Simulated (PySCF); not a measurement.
Two species compared at the same levels of theory.

First species: C5H7ClF2O2.
SMILES: `C(O)([C@@H]([C@H](Cl)C)C(F)F)=O`

Second species: C6H11F2NSi.
Atom-mapped SMILES: `[H]/[N:10]=[C:9]1\[C@H:3]([SiH2:2][CH3:1])[CH2:4][C@@:5]1([F:6])[CH2:7][F:8]` (hydrogens: H11, H12, H13 on C1; H14, H15 on Si2; H16 on C3; H17, H18 on C4; H19, H20 on C7; H21 on N10)

Geometry (GFN2-xTB, Å), atoms numbered from 1 in this order:
```xyz
21
C6H11F2NSi angstrom
C      2.5164   -0.6819   -0.4584
Si     2.0072    0.7570    0.6568
C      0.0937    0.8654    0.7526
C     -0.6275   -0.4384    1.1496
C     -1.1792   -0.5648   -0.2820
F     -0.5970   -1.6050   -0.9847
C     -2.6903   -0.6336   -0.4523
F     -3.2511   -1.4946    0.4570
C     -0.5572    0.7864   -0.5933
N     -0.6751    1.4780   -1.6277
H      2.1859   -1.6373   -0.0594
H      2.0840   -0.5830   -1.4510
H      3.5959   -0.7279   -0.5683
H      2.4692    2.0405    0.1135
H      2.4736    0.5760    2.0355
H     -0.1934    1.7466    1.3263
H     -1.4105   -0.3219    1.8960
H      0.0146   -1.2683    1.4345
H     -3.1387    0.3493   -0.2823
H     -2.9384   -0.9989   -1.4524
H     -0.1910    2.3734   -1.6102
```

Levels: PBE0/pcSseg-1 for dipole moment, HOMO energy, LUMO energy and HOMO–LUMO gap; GFN2-xTB for rotational constant A and rotational constant C. Geometries: GFN2-xTB. Each structure is a single optimised conformer of the isolated species, non-relativistic unless stated; the electronic structure was computed with PySCF and density fitting.

Dipoles, sizes and rotational constants follow the conformer. The torsions of the flexible species, by atom-mapped SMILES:
- `[CH3:1][C@@H:2]([Cl:3])[C@H:4]([C:5](=[O:6])[OH:7])[CH:8]([F:9])[F:10]`: C1–C2–C4–C5 -71°, C2–C4–C5–O6 -94°, C2–C4–C8–F9 -171°, H–O7–C5–C4 180°
- `[H]/[N:10]=[C:9]1\[C@H:3]([SiH2:2][CH3:1])[CH2:4][C@@:5]1([F:6])[CH2:7][F:8]`: C1–Si2–C3–C4 53°, C4–C5–C7–F8 -45°

```csv
property,column X,column Y
dipole moment,3.39 D,2.77 D
HOMO energy,-8.49 eV,-7.48 eV
LUMO energy,-0.34 eV,-0.83 eV
HOMO–LUMO gap,8.15 eV,6.65 eV
rotational constant A,1.252 GHz,1.940 GHz
rotational constant C,0.766 GHz,0.676 GHz
```

(1) Which column belongs to which species?

(2) How does each property change from the first species to the second?

Answers

(1) Column X is the first species and column Y the second. The first has 17 atoms and 88 electrons, the second 21 and 86.

(2) dipole moment -0.62 D; HOMO energy +1.01 eV; LUMO energy -0.49 eV; HOMO–LUMO gap -1.50 eV; rotational constant A +0.688 GHz; rotational constant C -0.090 GHz.

On the first: In atomic units the dipole is 1.33 e·bohr (1 au = 2.5417 D).

On the second: A dipole of 2.77 D is allowed in C1, and pure rotational transitions are dipole-allowed. In atomic units the dipole is 1.09 e·bohr (1 au = 2.5417 D).

Of two timed runs behind this (PBE0/pcSseg-1 NMR shielding; inputs of 17 to 21 atoms), the shorter needed 43 s of wall time and the longer 80 s, on one thread of Arm Neoverse V1 or Arm Neoverse V2. The hosts were shared with other jobs.
